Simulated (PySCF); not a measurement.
Delta-SCF ions had no search for a lower state. Excitations are Tamm–Dancoff values on a coarser integration grid. The basis has no diffuse functions, so Rydberg states are missing or too high.

## C13H8O with the pieces (SMILES) O=C1c2ccccc2-c2ccccc21 (charge 0, multiplicity 1)

Level of theory: CAM-B3LYP-D3(BJ)/def2-SVP // PBE0-D3(BJ)/def2-SVP (PySCF).

The HOMO comes out as -7.79 eV. The dipole moment comes out as 3.18 D and the LUMO is -1.23 eV. The HOMO–LUMO gap comes out as 6.56 eV, the S1 excitation (TDA) is 3.46 eV and the S1 oscillator strength is 0.000. The T1 excitation (TDA) is 2.86 eV and the S1–T1 gap (TDA) is 0.60 eV. The vertical ionisation energy (Delta-SCF) comes out as 8.34 eV. The vertical electron affinity (Delta-SCF) comes out as 0.66 eV, the total energy comes out as -574.7330 Ha and the cost comes out as very roughly 24 core-minutes.

```xyz
22

O     -0.0238     2.8405     1.0746
C     -0.0143     1.7113     0.6475
C     -1.1932     0.8517     0.3136
C     -2.5435     1.1432     0.4139
C     -3.4618     0.1581     0.0346
C     -3.0151    -1.0801    -0.4306
C     -1.6484    -1.3707    -0.5305
C     -0.7361    -0.3937    -0.1543
C      0.7427    -0.3865    -0.1407
C      1.6713    -1.3544    -0.5002
C      3.0330    -1.0503    -0.3753
C      3.4589     0.1922     0.0979
C      2.5241     1.1681     0.4603
C      1.1788     0.8634     0.3353
H     -2.8665     2.1202     0.7812
H     -4.5341     0.3555     0.1014
H     -3.7458    -1.8383    -0.7228
H     -1.3172    -2.3452    -0.8968
H      1.3565    -2.3320    -0.8724
H      3.7764    -1.8012    -0.6540
H      4.5278     0.4002     0.1842
H      2.8307     2.1482     0.8333
```
